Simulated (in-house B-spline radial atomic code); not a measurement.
Settings and results of a run for Ac IV (Ac3+) (with a hole in an inner shell). Computed with a radial B-spline atomic code at the basis-set limit: Dirac-Kohn-Sham B3LYP, spherical fractional occupations, Fermi nucleus of rms radius 5.66974 fm.

In the input, a minus or plus after the letter marks the j = l - 1/2 or j = l + 1/2 subshell.

Command:
```bash
python run_scf.py task.json out
```
Settings (nuclear radius in fm, mass in u):
```
Z                89
configuration    1s2 2s2 2p6 3s2 3p-1 3p+4 3d10 4s2 4p6 4d10 4f14 5s2 5p6 5d10 6s2 6p6 7s1
hamiltonian      dirac
method           b3lyp
spin_polarised   False
nucleus          fermi
rms_radius       5.66974
atomic_mass      227.02775
speed_of_light   137.035999084
```

Output (hartree, bohr):
```
 radial grid: 80 intervals, B-splines of order 8, outer radius 60 bohr

 iter        energy (Eh)    residual
    1      -25595.980150    1.39e+00
    2      -25599.241769    2.17e-01
    3      -25600.742405    4.98e-02
    4      -25600.791927    1.67e-02
    5      -25600.796241    4.98e-03
    6      -25600.796861    1.10e-03
    7      -25600.796884    4.31e-04
    8      -25600.796887    1.81e-05
    9      -25600.796887    8.21e-07

 total energy                    -25600.79689
 kinetic                           30741.9946
 electron-nucleus                 -65355.4534
 Hartree                            9455.4645
 exact exchange                      -85.8411
 exchange-correlation               -356.9614

 first-order corrections (not in the total)
   Gaunt                            36.6003
   retardation                      -3.8742
   frequency dependence             -0.8566
   self-energy                      29.3942
   Uehling                          -6.9771
   Wichmann-Kroll                    0.3568
   recoil                            0.0361

 orbital      occ     eigenvalue          <r>       <r^2>       <1/r>       r_max    small
 1s1/2      2.000     -3935.6022    0.0143334 0.000287359     115.592    0.008618  1.18e-01
 2s1/2      2.000      -731.2580    0.0594162    0.004251     29.0492     0.05102  2.76e-02
 2p1/2      2.000      -705.0264    0.0483048  0.00294786      29.009      0.0367  2.78e-02
 2p3/2      4.000      -585.4060    0.0580997  0.00411305      21.946     0.04524  2.38e-02
 3s1/2      2.000      -185.3497     0.154147   0.0273434     10.6405      0.1435  9.49e-03
 3p1/2      1.000      -172.9045     0.145044   0.0246372     10.5487      0.1331  9.44e-03
 3p3/2      4.000      -145.8791     0.162528   0.0307049     8.69039        0.15  8.29e-03
 3d3/2      4.000      -126.5609     0.140335   0.0230993     8.58958      0.1156  8.17e-03
 3d5/2      6.000      -120.9396     0.145564    0.024724     8.20019      0.1201  7.88e-03
 4s1/2      2.000       -47.7277     0.335194    0.126956     4.57254      0.3192  3.42e-03
 4p1/2      2.000       -42.3122     0.333773    0.126907     4.46934      0.3152  3.33e-03
 4p3/2      4.000       -35.1631     0.368733    0.154462     3.82615       0.348  2.88e-03
 4d3/2      4.000       -26.4263      0.36602    0.154443     3.64928      0.3358  2.68e-03
 4d5/2      6.000       -25.0844     0.376688    0.163338      3.5119      0.3454  2.57e-03
 4f5/2      6.000       -13.6055     0.366819    0.157964     3.25076      0.2941  2.25e-03
 4f7/2      8.000       -13.2620     0.372078    0.162386     3.19954      0.2983  2.20e-03
 5s1/2      2.000       -11.3366     0.705388    0.556097     2.00971      0.6677  1.07e-03
 5p1/2      2.000        -9.2442     0.735723    0.607664     1.90171      0.6885  9.79e-04
 5p3/2      4.000        -7.5978     0.811925    0.739591      1.6675      0.7578  8.31e-04
 5d3/2      4.000        -4.4844     0.915226    0.950868     1.44845      0.8239  6.52e-04
 5d5/2      6.000        -4.2369     0.942643     1.00854     1.39834      0.8473  6.18e-04
 6s1/2      2.000        -2.6165      1.53982     2.64101    0.861157       1.425  2.66e-04
 6p1/2      2.000        -1.9820      1.70107      3.2352    0.772052       1.549  2.19e-04
 6p3/2      4.000        -1.6835       1.8923     4.00062    0.681433        1.72  1.79e-04
 7s1/2      1.000        -0.8326      3.36528     12.5387    0.379596       3.155  6.37e-05
```

Time taken, with all properties: 2.5 s on 1 thread of Arm Neoverse N1, with other jobs on the host.

For the Dirac Hamiltonian the kinetic term is c α·p + (β - 1)c².

Caution: exact exchange at fractional occupations of open shells leaves self-interaction of up to several eV.
